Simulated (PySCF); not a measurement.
SMILES CC(C)(C)N[SiH3] (GFN2-xTB optimised geometry):

```
19

Si    -0.088    -1.972     0.000
N     -0.650    -0.351     0.000
C     -0.537     0.630     1.065
C     -1.660     0.436     2.095
C      0.818     0.488     1.753
C     -0.649     2.026     0.441
H     -0.542    -2.795     1.135
H     -0.624    -2.524    -1.243
H      1.377    -1.972     0.000
H     -1.471    -0.167    -0.558
H     -1.596    -0.560     2.529
H     -1.582     1.171     2.891
H     -2.633     0.541     1.619
H      0.945     1.273     2.496
H      1.616     0.565     1.020
H      0.894    -0.475     2.249
H     -0.539     2.795     1.202
H      0.129     2.160    -0.307
H     -1.616     2.153    -0.040
```

Method: B3LYP/def2-SVP in PySCF.

**Question.** What are the frontier orbital energies and the dipole moment?

**Answer.** HOMO-2 -9.15 eV, HOMO-1 -8.88 eV, HOMO -6.27 eV, LUMO 0.75 eV, LUMO+1 1.92 eV; dipole moment 1.12 D.

On the same geometry PBE/def2-SVP in PySCF gives HOMO-2 -7.98 eV, HOMO-1 -7.72 eV, HOMO -5.14 eV, LUMO 0.12 eV, LUMO+1 1.22 eV; dipole moment 1.18 D.

Meta-Löwdin charges at B3LYP/def2-SVP: Si1 0.63, N2 -0.57, C3 0.18, C4 -0.29, C5 -0.29, C6 -0.29, H7 -0.15, H8 -0.12, H9 -0.13, H10 0.20, H11 0.09, H12 0.09, H13 0.09, H14 0.10, H15 0.10, H16 0.09, H17 0.09, H18 0.09, H19 0.08.
